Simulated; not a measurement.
`C[Si](C)(O)P` + NH₃ → `C[Si](C)(N)O` + PH₃  (cleavage of the Si–P bond)

Gas-phase electronic energies from the program, PBE0-D4/def2-TZVP geometries. CCSD(T)/CBS adds triple-zeta CCSD(T) − MP2 to the extrapolated MP2 energy (def2 sets, frozen cores). This one scheme is used for every species. One conformer a species, not always the lowest.

`C[Si](C)(O)P`:

Cartesian coordinates in Å:
```
C -0.092 -1.426 -0.750
Si -0.093 0.053 0.393
C -0.781 1.543 -0.497
O -0.961 -0.285 1.763
P 1.946 0.587 1.195
H -1.106 -1.657 -1.094
H 0.308 -2.310 -0.249
H 0.520 -1.232 -1.634
H -1.797 1.348 -0.856
H -0.167 1.802 -1.364
H -0.818 2.411 0.166
H -1.808 -0.719 1.654
H 2.513 0.653 -0.109
H 2.335 -0.767 1.383
```

NH₃:

```xyz
4

N    -0.213   -0.036   -0.182
H     0.395   -0.845   -0.150
H     0.364    0.759   -0.429
H    -0.546    0.122    0.761
```

`C[Si](C)(N)O`:

```xyz
14

C     1.687   -0.375    0.407
Si    0.025    0.073   -0.298
C    -1.048    0.929    0.967
N    -0.895   -1.261   -0.876
O     0.398    1.064   -1.569
H     2.283   -0.925   -0.325
H     2.249    0.521    0.685
H     1.581   -1.001    1.297
H    -1.237    0.287    1.832
H    -0.560    1.837    1.327
H    -2.014    1.215    0.542
H    -1.656   -1.632   -0.333
H    -0.494   -1.964   -1.474
H    -0.320    1.231   -2.181
```

PH₃:

Cartesian coordinates in Å:
```
P -0.579 0.034 -0.034
H 0.140 -1.173 -0.239
H 0.148 0.356 1.142
H 0.291 0.783 -0.869
```

```tsv
species	MP2/def2-QZVPP energy (Eh)
`C[Si](C)(O)P`	-786.64995
NH₃	-56.47584
`C[Si](C)(N)O`	-500.46693
PH₃	-342.67677
```

Task: Work out ΔE.

Result: ΔE = (-500.46693) + (-342.67677) − (-786.64995) − (-56.47584) = -0.01791 Eh = -0.49 eV. CCSD(T)/CBS gives -0.48 eV.

Largest T1 diagnostic among the species: 0.013.

From PBE to PBE0 (25 % exact exchange), in def2-TZVPP and without D4, ΔE moves by −0.05 eV. In def2-TZVPP, CCSD(T) changes the Hartree–Fock value by +0.17 eV (the triples alone add +0.04 eV) and MP2 changes it by +0.18 eV. The D4 term adds +0.05 eV with B3LYP and +0.03 eV with PBE0; it sums over pairs of atoms, weighted by their polarisabilities, and B3LYP, whose exchange is more repulsive, gets the larger term.

B3LYP here is the variant with VWN-RPA as its local correlation; programs differ in this.

Wall-clock times of runs on species here (4 to 14 atoms): PBE0-D4/def2-TZVPP single point (4 runs), 0.46 to 4.2 s each on 2 to 4 threads, plus one NVIDIA H100 GPU for one of the runs; PBE0-D4/def2-TZVP vibrational analysis (3 runs), 7.5 s to 3.8 min each on 2 to 4 threads; PBE0-D4/def2-TZVP relaxation (4 runs), 2.4 to 66 s each on 2 to 4 threads, plus one NVIDIA H100 GPU for one of the runs; MP2/def2-QZVPP single point (2 runs), 3.5 to 35 s each on 2 to 4 threads, plus one NVIDIA H100 GPU for one of the runs. They ran on AMD EPYC 7R13 or Arm Neoverse V2 (where recorded). Some hosts and some GPUs were shared with other jobs. The program was a development build.
